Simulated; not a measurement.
Th LXI, configuration [Ar] 3d10 4s2.

Calculated with a radial shooting solver on a logarithmic mesh with Libxc functionals: scalar-relativistic Kohn-Sham, PBE, spin-polarised, spherical densities, point nucleus.

Energy parts (eV):
| part | energy |
|---|---|
| total | -637266.11 |
| kinetic | 756141.98 |
| electron-nucleus | -1486797.85 |
| Hartree | 101891.56 |
| exchange-correlation | -8501.79 |

Orbitals (lengths in bohr, moments of r in powers of bohr):
| orbital | occ. | eigenvalue (eV) | <r^2> | <1/r> |
|---|---|---|---|---|
| 1s | 2 | -113716.8 | 0.0002778 | 118.3 |
| 2s | 2 | -23993.49 | 0.004147 | 27.91 |
| 2p | 6 | -20660.98 | 0.003666 | 23.54 |
| 3s | 2 | -8510.441 | 0.02568 | 10.50 |
| 3p | 6 | -7569.276 | 0.02698 | 9.278 |
| 3d | 10 | -6768.301 | 0.02206 | 8.630 |
| 4s | 2 | -4219.855 | 0.09777 | 5.193 |
| 4p | 0 | -3862.813 | 0.1061 | 4.725 |
| 4d | 0 | -3544.745 | 0.1034 | 4.429 |
| 5s | 0 | -2520.760 | 0.2679 | 3.103 |

The highest occupied level is 4s at -4219.9 eV. For comparison, the ionisation energy in NIST's Atomic Spectra Database is 4230 eV (theoretical). In exact Kohn-Sham theory the highest level is minus the ionisation energy, but local and semilocal functionals leave it too shallow, through self-interaction and a potential that decays too fast; potentials with the right tail come closer.

Beside tabulated values, note that scalar-relativistic runs lack spin-orbit coupling.

Cost: the calculation behind this needed 0.23 s (wall time) on one thread (processor not recorded).
